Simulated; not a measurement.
Molecule: GaP (charge 0, triplet). SMILES: [Ga]=[P]
Geometry: optimised at B3LYP-D3(BJ)/def2-TZVP.

Parts of the frozen-core correlation energy in def2-SVP (hartree). Frozen orbitals: 19; correlated occupied orbitals by spin: 5 and 3; virtual: 26 and 28.

```json
[
 {"term": "reference (HF)", "value": "-2263.60506"},
 {"term": "MP2 opposite-spin", "value": "-0.08853"},
 {"term": "MP2 same-spin", "value": "[?]"},
 {"term": "CCSD correlation", "value": "-0.14284"},
 {"term": "(T)", "value": "-0.00428"},
 {"term": "CCSDT minus CCSD(T)", "value": "[?]"},
 {"term": "CCSDT(Q) minus CCSD(T)", "value": "[?]"},
 {"term": "T1 diagnostic", "value": "0.020"},
 {"term": "largest doubles amplitude", "value": "0.072"},
 {"term": "<S^2> of the reference", "value": "2.020"}
]
```

Problem. Fill in the missing entries.

Solution. 
- MP2 same-spin, value: -0.02354
- CCSDT minus CCSD(T), value: -0.00111
- CCSDT(Q) minus CCSD(T), value: -0.00138
